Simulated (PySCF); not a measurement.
Computed IR spectrum (relative IR intensity) of a molecule C₂H₄N₂OSi. Geometry: r2SCAN-D4/def2-SVP. The values are those of a single conformer. Calculation: r2SCAN-D4/def2-SVP (PySCF 2.14.0). Frequencies are harmonic and unscaled.

Lines under 2 % of the strongest are left out, and lines within 2 cm⁻¹ are merged.

```
ν (cm⁻¹)  relative intensity
--------  ------------------
165                       33
295                       43
418                       27
522                       24
640                       20
716                       11
747                      4.9
753                       29
842                      100
862                       41
889                       32
911                       68
956                       99
1327                     4.6
1623                      41
1685                     5.1
2306                      50
3051                      16
3066                      53
3887                      69
```

Question: Which molecule gave these data?
(A) N#C/N=C/O[SiH3]
(B) N#C/C=N/[SiH2]O
(C) O[Si@H]1C=NC=N1
(D) O[SiH]1N=CC=N1

Answer: D, O[SiH]1N=CC=N1
